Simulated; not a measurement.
Charge is removed step by step from the 6p down level of Es, starting from [Hg] 5f11 6p(up 3, down 3) 7s2. Method: non-relativistic Kohn-Sham, PBE, spin-polarised, spherical densities, point nucleus; open shells are filled with parallel spins first (spin-orbit coupling, left out, can overturn this in heavy ions); relativity is left out, which matters for an element this heavy; computed with a radial shooting solver on a logarithmic mesh with Libxc functionals.

| removed (e) | E - E(0) (eV) | eigenvalue (eV) | E minus straight line (eV) |
|---|---|---|---|
| 0 | 0.000 | -22.287 | 0.000 |
| 0.25 | 5.855 | -24.568 | -0.892 |
| 0.5 | 12.291 | -26.939 | -1.203 |
| 0.75 | 19.330 | -29.384 | -0.911 |
| 1 | 26.989 | -31.894 | 0.000 |

Removing the whole electron costs 26.989 eV by Delta-SCF, against 22.287 eV from minus the eigenvalue at the starting occupation. Slater's transition state (half an electron removed) gives 26.939 eV. Integrating minus the eigenvalue over the occupation (Janak's theorem) gives 26.989 eV. The mean slope of the eigenvalue, de/dn, is 9.61 eV per electron.

Timing: 5 timed runs behind this took 0.29 to 0.31 s of wall time each (median 0.29 s), on one thread (processor not recorded).
